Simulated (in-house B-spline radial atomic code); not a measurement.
# Am: [Xe] 4f14 (5d3/2)4 (5d5/2)5 (5f5/2)5 (5f7/2)2 6s2 6p6 7s2 (9p3/2)1 (an excited or competing configuration)

Method: Dirac-Hartree-Fock, average of the jj configuration, Fermi nucleus of rms radius 5.9048 fm. Calculated with a radial B-spline atomic code at the basis-set limit.

Effective charges: Z_r = [3n² - l(l+1)]/(2<r>) from the radius, Z_e = n√(-2ε) from the energy, and Slater's rules. Values are occupation-weighted means over j. An effective charge above Z reflects the relativistic contraction of the inner shells.

```
shell  electrons   ε (eV)  <r> (bohr)     Z_r    Z_e  Slater
   1s          2  -125920     0.01302  115.25  96.20   94.70
   2s          2   -24016     0.05377  111.58  84.03   90.85
   2p          6   -20160     0.05047   99.08  76.99   90.85
   3s          2  -6223.4      0.1401   96.38  64.16   83.75
   3p          6  -5129.8      0.1441   86.75  58.25   83.75
   3d         10  -4043.2       0.133   78.95  51.72   73.85
   4s          2  -1672.6      0.3036   79.05  44.35   67.25
   4p          6  -1305.1      0.3255   70.67  39.18   67.25
   4d         10  -895.26      0.3398   61.81  32.45   55.85
   4f         14  -492.14      0.3335   53.97  24.06   44.45
   5s          2  -400.84      0.6297   59.56  27.14   37.35
   5p          6  -280.46       0.703   51.92  22.70   37.35
   5d          9  -141.69      0.8233   41.90  16.14   24.20
   6s          2  -72.004       1.387   38.93  13.80   12.15
   6p          6  -39.443       1.689   31.37  10.22   12.15
   5f          7  -20.743        1.21   26.03   6.17   15.90
   7s          2  -10.638       3.697   19.88   6.19    3.85
   9p          1  -0.7755       25.71    4.69   2.15    1.00
```

The least bound orbital is 9p3/2 at -0.7755 eV, and it is also the most diffuse (<r> = 25.71 bohr). The part-filled 5d shell lies below the filled 7s shell in orbital energy.

For the 1s electron the small component carries 13.7 % of the norm, the zero-frequency Breit interaction raises the level by 572.1 eV, self-energy by 399.4 eV, and vacuum polarisation lowers it by 104.4 eV.

Timing: the calculation behind this took 10 s on one thread (processor not recorded).
